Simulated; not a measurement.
**Worked example: the barrier**

An elementary step of C2H11NSi, singlet (CH₆Si ([CH3][SiH3]) + CH₅N ([CH3][NH2]) → CH₇NSi ([CH3][NH][SiH3]) + CH₄; bonds formed: Si1–N7, C2–H6; bonds broken: Si1–C2, H6–N7). “Start” is the structure reached by relaxing down from the saddle towards the reactants; PBE0-D4/def2-TZVP structures. The saddle:

```xyz
15
angstrom
Si -1.2231 -0.4289 -0.0504
C 0.6982 -1.5386 0.8215
H -2.2764 0.4391 -0.7214
H -1.5405 -1.7589 -0.6231
H -1.4905 -0.1319 1.3775
H 0.7425 -0.3750 -0.2260
N 0.2120 0.4728 -0.8317
C 0.4492 1.8382 -0.3687
H -0.0050 -2.1973 1.3390
H 1.3145 -1.0745 1.6028
H 1.3486 -2.1989 0.2312
H 0.2311 0.3995 -1.8445
H 1.3409 2.2576 -0.8361
H 0.6047 1.8138 0.7118
H -0.4061 2.4830 -0.5817
```

Computed with an electronic-structure code (basis: def2-TZVPP and def2-QZVPP); correlated methods freeze the cores.

Energies in eV:

| quantity | saddle | start |
| --- | --- | --- |
| Hartree–Fock, triple zeta (X = 3) | -11577.67116 | -11580.57148 |
| Hartree–Fock, quadruple zeta (X = 4) | -11578.10956 | -11581.00653 |
| MP2 correlation, X = 3 | -20.56395 | -19.79143 |
| MP2 correlation, X = 4 | -21.87792 | -21.09605 |
| CCSD(T) correlation, X = 3 | -22.90920 | -22.22589 |

(1) Work out the barrier at the basis limit: extrapolate Hartree–Fock as E(X) = E∞ + A exp(−7.88 √X) and the MP2 correlation as E(X) = E∞ + B X^−2.97 (the exponents that Neese and Valeev fitted for def2-TZVPP and QZVPP), then add CCSD(T) − MP2 in triple zeta.

The T1 diagnostic stays at or below 0.011.

## Answers

(1) Each step is linear, so take the differences first (saddle − start): Hartree–Fock 2.90032 (X = 3) and 2.89697 (X = 4); MP2 correlation -0.77252 and -0.78187; CCSD(T) correlation -0.68331.
Two points give E∞ = E(4) + w [E(4) − E(3)], with w = 1/(exp(7.88 (2 − √3)) − 1) = 0.1377 for Hartree–Fock and w = 1/((4/3)^2.97 − 1) = 0.7407 for the correlation.
Hartree–Fock: 2.89697 + 0.1377 × (-0.00335) = 2.8965 eV.
MP2 correlation: -0.78187 + 0.7407 × (-0.00935) = -0.7888 eV.
CCSD(T) − MP2: -0.68331 − (-0.77252) = 0.0892 eV.
Sum: 2.8965 + (-0.7888) + 0.0892 = 2.1969 eV, or 50.66 kcal/mol. Plain CCSD(T) in triple zeta gives 2.2170 eV, so the larger basis shifts the result by -0.0201 eV.

Labels in which every atom is bracketed show which atoms are joined, not bond orders.

For scale, one of the runs: CCSD(T)/def2-TZVPP, 289 basis functions, launched by `dft run in.yaml --threads 8 --pin off --events-out ev --progress --plain --max-ram 19148MiB`. Time: 99 s of wall clock on 8 CPU threads of an Arm Neoverse V2; the host was shared. Peak host memory: 9 GiB.
